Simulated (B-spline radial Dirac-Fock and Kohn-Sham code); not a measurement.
# Kohn-Sham estimates against Dirac-Fock for the levels of Rf⁷⁸⁺

System: Rf⁷⁸⁺, configuration [Ar] 3d8 (predicted ground configuration).

The density-functional columns are spherical, spin-unpolarised Dirac-Kohn-Sham results without Breit or QED terms: −ε is minus the orbital energy of the initial state and ΔSCF the difference of two total energies. The reference in the last column comes from Dirac-Fock energy differences between relaxed states, corrected for Breit and QED terms. All numbers are from a radial B-spline solver, in eV; a selection of levels is shown. For the 1s level of heavy atoms much of the gap between ΔSCF and the reference is the Breit and QED part, -1140.0 eV here; for other levels the error of the functional can be larger.

```tsv
level	LDA −ε	LDA ΔSCF	Dirac-Fock
K	163123.7	164138.5	162977.3
L1	36758.6	36999.1	36971.2
L2	35903.4	36210.7	36011.5
L3	28661.8	28891.2	28850.1
M1	13595.8	13693.6	13729.7
M2	13218.5	13324.0	13313.2
M3	11383.7	11473.8	11488.0
M4,5	10620.1	10722.8	10711.2
```

Values without a named source are computed, but for edge energies of neutral atoms, which are taken from tables.
